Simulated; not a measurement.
The numbers below are computed, except where a source is named.
Species: Cm3+. Configuration: [Rn] 5f7. Level of theory: Dirac Kohn-Sham, PBE, spin-unpolarised, spherical densities, finite nucleus; open shells fill j = l - 1/2 first; Fermi nuclear charge, rms radius 5.8153 fm (a radial shooting solver on a logarithmic mesh with Libxc functionals).

Normalised radial functions P(r) = r R(r) (large component), r in bohr:

r,6p1/2,6p3/2
0.002491,0.0326,0.0074
0.0029,0.0378,0.0096
0.003403,0.0443,0.0127
0.003961,0.0515,0.0164
0.004649,0.0603,0.0213
0.005412,0.0701,0.0273
0.006351,0.0820,0.0351
0.007393,0.0947,0.0443
0.008676,0.1097,0.0560
0.0101,0.1251,0.0691
0.01185,0.1420,0.0851
0.0138,0.1578,0.1020
0.01606,0.1720,0.1200
0.01885,0.1831,0.1387
0.02195,0.1874,0.1545
0.02575,0.1820,0.1661
0.02998,0.1641,0.1689
0.03518,0.1285,0.1591
0.04096,0.0772,0.1338
0.04806,0.0056,0.0877
0.05596,-0.0740,0.0257
0.06566,-0.1587,-0.0538
0.07644,-0.2245,-0.1322
0.08971,-0.2575,-0.2001
0.1044,-0.2365,-0.2309
0.1226,-0.1493,-0.2084
0.1427,-0.0119,-0.1267
0.1674,0.1591,0.0122
0.1949,0.2978,0.1626
0.2287,0.3600,0.2873
0.2663,0.2995,0.3225
0.3125,0.1083,0.2384
0.3638,-0.1467,0.0524
0.4235,-0.3876,-0.1839
0.497,-0.5230,-0.3964
0.5786,-0.4719,-0.4785
0.679,-0.2227,-0.3863
0.7904,0.1368,-0.1404
0.9276,0.5320,0.2125
1.08,0.8212,0.5430
1.267,0.9686,0.7972
1.475,0.9511,0.9035
1.731,0.8051,0.8705
2.015,0.6042,0.7351
2.365,0.3903,0.5391
2.753,0.2255,0.3542
3.231,0.1086,0.1978
3.761,0.0459,0.0977
4.414,0.0151,0.0386
5.139,0.0042,0.0130
6.03,0.0008,0.0032
7.02,0.0001,0.0007
8.238,0.0000,0.0001
9.591,0.0000,0.0000

6p1/2: eigenvalue -58.655 eV, 4 radial nodes at r = 0.0486, 0.144, 0.334, 0.748 bohr, <r> = 1.49 bohr, 90 % of the charge inside 2.14 bohr. 6p3/2: eigenvalue -46.528 eV, 4 radial nodes at r = 0.0591, 0.165, 0.377, 0.845 bohr, <r> = 1.72 bohr, 90 % of the charge inside 2.47 bohr.

Run time: the run behind this took 0.21 s on one thread (processor not recorded).
